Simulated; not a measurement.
The numbers below are computed, except where a source is named.
Species: Lr XCVI. Configuration: [He] 2s2 2p4 (the NIST ground configuration).

Code: a radial shooting solver on a logarithmic mesh with Libxc functionals. Model: Dirac Kohn-Sham, BLYP, spin-unpolarised, spherical densities, finite nucleus; open shells fill j = l - 1/2 first; Fermi nuclear charge, rms radius 5.95 fm (estimated from 0.836 A^(1/3) + 0.57 fm).

Energy parts (hartree):
| part | energy |
|---|---|
| total | -21433.8660 |
| kinetic | 31503.3883 |
| electron-nucleus | -53661.4524 |
| Hartree | 915.6865 |
| exchange-correlation | -191.4884 |

Orbitals (lengths in bohr, moments of r in powers of bohr; <r^-3> diverges for s and p1/2):
orbital  occ.  eigenvalue (hartree)      <r>  <r^-3>       <r^4>  <1/r>  small-component weight
1s1/2       2             -6075.847  0.01142       -   1.038e-07  152.7                1.67e-01
2s1/2       2             -1506.155  0.04615       -  0.00001216  40.61                4.17e-02
2p1/2       2             -1483.744  0.03650       -   6.519e-06  40.68                4.18e-02
2p3/2       2             -1220.235  0.04778   56910  0.00001490  26.65                3.40e-02

The highest occupied level is 2p3/2 at -33204 eV. The electron density at the nucleus is 1.495e+07 e/bohr^3. The density falls to 0.001 e/bohr^3 at r = 0.22 bohr. For comparison, the ionisation energy in NIST's Atomic Spectra Database is 33400 eV (theoretical). In exact Kohn-Sham theory the highest level is minus the ionisation energy, but local and semilocal functionals leave it too shallow, through self-interaction and a potential that decays too fast; potentials with the right tail come closer. Summed over all electrons, <r^2> = 0.01454 bohr^2, which gives a Langevin (diamagnetic) susceptibility term of -0.0115 x 10^-6 cm^3/mol.

Beside tabulated values, note that spin-unpolarised runs miss the spin-polarisation part of the exchange energy of open shells.

Run time: the calculation behind this took 0.04 s of wall time on one thread (processor not recorded).
